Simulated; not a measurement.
**One elementary step**

Start structure (C$_{2}$H$_{7}$AlClN, singlet), relaxed at PBE0-D4/def2-TZVP:

```
12
angstrom
Al -1.1095 0.1078 0.2804
N -0.0888 -1.2770 -0.1002
C 1.3167 -1.3022 -0.4425
C -0.4932 1.9445 0.3041
H 0.5675 2.0327 0.0576
Cl -3.1178 -0.3565 0.7225
H -0.4955 -2.2006 -0.0908
H 1.9096 -1.8842 0.2729
H 1.4955 -1.7193 -1.4406
H 1.7216 -0.2872 -0.4426
H -1.0572 2.5505 -0.4107
H -0.6489 2.3916 1.2900
```

The step: C₂H₇AlClN ([CH3][NH][Al]([CH3])[Cl]) → CH₂AlCl ([CH2][Al][Cl]) + CH₅N ([CH3][NH2]) (still joined by a long Al–N bond); bonds formed: N2–H5; bonds broken: C4–H5; bonds weakened to dative contacts: Al1–N2. Computed with an electronic-structure code (basis: def2-TZVPP and def2-QZVPP); correlated methods freeze the cores. Extrapolation: Hartree–Fock as exp(−7.88 √X), correlation as X^−2.97. Energies below are by CCSD(T) at an estimated basis limit (MP2 extrapolated from triple and quadruple zeta, plus CCSD(T) − MP2 in triple zeta).

(1) What are the electronic barrier and the energy of the step, from the start structure to the end structure? (To be estimated.)

No T1 diagnostic of these runs exceeds 0.013.

## Answers

(1) Computed: Barrier 72.40 kcal/mol; step energy 53.69 kcal/mol (uphill); reverse barrier, their difference, 18.71 kcal/mol. Barrier and step energy count from the start structure, the reverse barrier from the end structure.

The saddle point: One imaginary mode of 1422i cm⁻¹.
| pair | start (Å) | saddle (Å) | end (Å) |
| --- | --- | --- | --- |
| N2–H5 | 3.38 | 1.25 | 1.02 |
| Al1–N2 | 1.76 | 1.93 | 2.00 |
| C4–H5 | 1.09 | 1.59 | 2.97 |

Zero-point energy (harmonic, PBE0-D4): ZPE is 57.64 kcal/mol at the start and 54.95 kcal/mol at the saddle, so the barrier goes from 72.40 to 69.71 kcal/mol.

Labels in which every atom is bracketed show which atoms are joined, not bond orders.

For scale, one of the runs: CCSD(T)/def2-TZVPP, 275 basis functions, launched by `dft run in.yaml --threads 8 --pin off --events-out ev --progress --plain --max-ram 19148MiB`. The run took 2.1 min on 8 CPU threads of an Arm Neoverse V1 (shared host), with 7.3 GiB of host memory at its peak.
